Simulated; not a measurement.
A set of 12 reactions (redistribution), with CCSD(T)/CBS values in kJ/mol:

```json
{"reaction": "`O[CH](Cl)[GeH2][SH]` + `O[SiH2]C1=NC1` → `[SH][GeH2][C]1=NC1` + `O[SiH2]C(O)Cl`", "ΔE": "4.9"}
{"reaction": "`CC[SiH2][GaH2]` + `OC[SiH2][SiH3]` → `[SiH3][SiH2][GaH2]` + `CC[SiH2]CO`", "ΔE": "-13.8"}
{"reaction": "`[CH3][GeH]1[CH2][NH]1` + `F[SiH](Cl)O[SiH3]` → `[SiH3][GeH]1[CH2][NH]1` + `CO[SiH](F)Cl`", "ΔE": "164.9"}
{"reaction": "`[CH3][GeH]1[CH2][NH]1` + `C=NBF` → `[F][GeH]1[CH2][NH]1` + `C=NBC`", "ΔE": "64.9"}
{"reaction": "`CC[SiH2][GaH2]` + `C[BH][GeH2][SiH3]` → `CB[SiH2]CC` + `[SiH3][GeH2][GaH2]`", "ΔE": "-8.2"}
{"reaction": "`[OH][SnH]([F])[O][SiH3]` + `C[S][Mg][Br]` → `[OH][SnH]([F])[Br]` + `C[S][Mg][O][SiH3]`", "ΔE": "-7.1"}
{"reaction": "`C[C](=O)[GeH3]` + `[OH][Ge][F]` → `C[C](=O)[GeH2][F]` + `[OH][GeH]`", "ΔE": "89.9"}
{"reaction": "`CC[SiH2][GaH2]` + `OPS` → `S[PH][GaH2]` + `CC[SiH2]O`", "ΔE": "-132.9"}
{"reaction": "`[GeH3][CH2][GeH3]` + `O[SiH](O)O[SiH](F)F` → `F[SiH](F)[O][GeH3]` + `O[SiH](O)[CH2][GeH3]`", "ΔE": "76.2"}
{"reaction": "`O[Si](O)([SiH3])Cl` + `[NH2][Mo](=[O])([OH])=[S]` → `N[Si](O)([SiH3])Cl` + `[O]=[Mo]([OH])([OH])=[S]`", "ΔE": "35.2"}
{"reaction": "`O[Si](O)([SiH3])Cl` + `[Cl][Ga]([Cl])[Cl]` → `O[Si](O)(Cl)[SiH2]Cl` + `[Cl][GaH][Cl]`", "ΔE": "12.5"}
{"reaction": "`C[SiH2]O[SiH2]Cl` + `BC(O)CO` → `O[SiH2]O[SiH2]Cl` + `BC(O)CC`", "ΔE": "-146.3"}
```

Program: an electronic-structure code. Geometries: PBE0-D4/def2-TZVP. ΔE: electronic, gas phase. CBS: MP2 limit from def2 TZ/QZ plus the TZ coupled-cluster correction, frozen cores. This one scheme is used for every species. DFT in def2-TZVPP. B3LYP here is the variant with VWN-RPA as its local correlation; programs differ in this. Elements past krypton have def2 core potentials. For Br, Ga, Ge, Mg, Mo, Sn outer-core shells are correlated without core-valence functions, which leaves a few kJ/mol of doubt a bond. Scalar relativity is left out up to krypton. One conformer a species, not always the lowest. Close contacts that the SMILES don't draw, and that count in the energies: Ga···S 2.53 Å in `S[PH][GaH2]`; O···B 1.68 Å in `BC(O)CO`; O···B 1.67 Å in `BC(O)CC`.

Problem. Give the mean, mean absolute and largest difference (level minus CCSD(T)/CBS, kJ/mol) for: PBE-D4, r2SCAN-D4, PBE0-D4, B3LYP-D4, B2PLYP, r2SCAN, B3LYP, MP2/def2-TZVPP, CCSD(T)/def2-TZVPP, HF/def2-QZVPP, MP2/def2-QZVPP, SCS-MP2/def2-QZVPP, HF/CBS(def2), MP2/CBS(def2). (Estimate.)

Solution. Computed: 
| level | mean | mean absolute | largest |
| --- | --- | --- | --- |
| PBE-D4 | -2.4 | 8.2 | -30.1 |
| r2SCAN-D4 | -1.8 | 3.6 | -11.3 |
| PBE0-D4 | -1.2 | 5.1 | -18.6 |
| B3LYP-D4 | -0.9 | 4.3 | 13.4 |
| B2PLYP | -0.3 | 2.6 | 6.1 |
| r2SCAN | -1.7 | 3.6 | -11.3 |
| B3LYP | -0.4 | 5.2 | 16.0 |
| MP2/def2-TZVPP | 0.1 | 3.3 | -9.4 |
| CCSD(T)/def2-TZVPP | 0.4 | 2.1 | 6.6 |
| HF/def2-QZVPP | 2.5 | 7.2 | 18.8 |
| MP2/def2-QZVPP | -0.2 | 2.7 | 10.1 |
| SCS-MP2/def2-QZVPP | -0.2 | 2.2 | 9.7 |
| HF/CBS(def2) | 2.5 | 7.2 | 19.2 |
| MP2/CBS(def2) | -0.3 | 3.4 | 9.6 |

The largest T1 diagnostic in the set is 0.025, for `[O]=[Mo]([OH])([OH])=[S]` (customary mark 0.02).

CCSD(T)/CBS is a level of theory with its own doubt, and the functionals carry their triple-zeta basis error, so these figures describe this set and don't rank the functionals.

Wall times of runs on species here (4 to 16 atoms): PBE-D4/def2-TZVPP single point (44 runs), 0.65 to 5.5 s each on 2 to 4 threads, plus one NVIDIA H100 GPU for 3 of the runs; r2SCAN-D4/def2-TZVPP single point (44 runs), 1.1 to 11 s each on 2 to 4 threads, plus one NVIDIA H100 GPU for 3 of the runs; B3LYP-D4/def2-TZVPP single point (44 runs), 0.9 to 12 s each on 2 to 4 threads, plus one NVIDIA H100 GPU for 3 of the runs; PBE0-D4/def2-TZVP relaxation (44 runs), 7 s to 3.6 min each on 2 to 4 threads, plus one NVIDIA H100 GPU for 5 of the runs; CCSD(T)/def2-TZVPP single point (44 runs), 3.5 s to 9.8 min each on 2 to 4 threads, plus one NVIDIA H100 GPU for 5 of the runs; CCSD(T)/def2-QZVPP single point (2 runs), 2 s to 4 min each on one NVIDIA H100 GPU, with 2 threads. They ran on various AMD EPYC, Arm Neoverse and Intel Xeon processors (where recorded). Some hosts and some GPUs were shared, so the times are rough. The program was a development build.
